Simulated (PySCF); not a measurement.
Isomers of C6H7F2N, one GFN2-xTB conformer each. Single-point energies are computed at PBE0/pcSseg-1 (PySCF, gas phase, no added dispersion term), electronic only.

Question: Rank them by PBE0/pcSseg-1 energy, lowest first (kcal/mol).
A. `[N:1]#[C:2][C@@H:3]1[CH2:4][C@@H:5]([F:6])[CH2:7][C@H:8]1[F:9]` with C2–C3–C4–C5 -160°, C3–C4–C5–F6 -83°, C4–C5–C7–C8 -20°, C5–C7–C8–F9 -123°
B. `[N:1]#[C:2][C@@:3]1([F:4])[CH2:5][CH2:6][C@@H:7]([F:8])[CH2:9]1` with C2–C3–C5–C6 155°, C3–C5–C6–C7 -40°, C5–C6–C7–F8 -85°, C6–C7–C9–C3 -13°
C. `[CH3:1][c:2]1[cH:3][c:4]([CH2:5][F:6])[nH:7][c:8]1[F:9]` with C3–C4–C5–F6 -118°
D. `[H]/[N:1]=[C:2]1\[CH:3]=[C:4]([CH:5]([F:6])[F:7])[CH2:8][CH2:9]1` with C3–C4–C5–F6 -128°
E. `[N:1]#[C:2][C@@H:3]1[CH2:4][CH2:5][C@@:6]1([F:7])[CH2:8][F:9]` with C5–C6–C8–F9 52°, C2–C3–C4–C5 -107°, C3–C4–C5–C6 -9°, C4–C5–C6–F7 127°, C2–C3–C6–C5 107°

Answer: C (0.0), A (2.2), B (3.4), D (5.2), E (20.4).

As drawn, the lowest has an aromatic ring and an N–H bond, which the highest lacks; the highest has a four-membered ring and a C≡N group, which the lowest lacks. Neighbours under 2.5 kcal/mol apart (Cc1cc(CF)[nH]c1F and N#C[C@@H]1C[C@@H](F)C[C@H]1F; N#C[C@@H]1C[C@@H](F)C[C@H]1F and N#C[C@@]1(F)CC[C@@H](F)C1; N#C[C@@]1(F)CC[C@@H](F)C1 and [H]/N=C1\C=C(C(F)F)CC1) can change places with a better method, another conformer or zero-point energy. GFN2-xTB itself gives, in the same order: 0.0, 15.7, 17.9, 22.1, 32.3. Both levels put the same isomer lowest; measured from each level's own lowest isomer, the values differ by up to 16.9 kcal/mol ([H]/N=C1\C=C(C(F)F)CC1: 22.1 against 5.2).

Question: Which frontier levels, dipoles and rotational constants go with these structures?

Answer: 
| SMILES | HOMO (eV, PBE0/pcSseg-1) | LUMO (eV) | dipole (D) | A, B, C (MHz) |
| --- | --- | --- | --- | --- |
| Cc1cc(CF)[nH]c1F | -6.17 | 0.54 | 1.46 | 3208, 1016, 809.4 |
| N#C[C@@H]1C[C@@H](F)C[C@H]1F | -9.28 | 0.55 | 4.00 | 2453, 1272, 966.0 |
| N#C[C@@]1(F)CC[C@@H](F)C1 | -9.47 | -0.02 | 3.90 | 2668, 1250, 1084 |
| [H]/N=C1\C=C(C(F)F)CC1 | -7.50 | -1.52 | 1.36 | 3890, 914.2, 858.1 |
| N#C[C@@H]1CC[C@@]1(F)CF | -9.10 | 0.43 | 4.04 | 2612, 1242, 1126 |

Timing: 5 timed runs behind this (PBE0/pcSseg-1 NMR shielding; inputs of 16 atoms) took 23 to 50 s of wall time each (median 32 s), on one thread (processor not recorded).
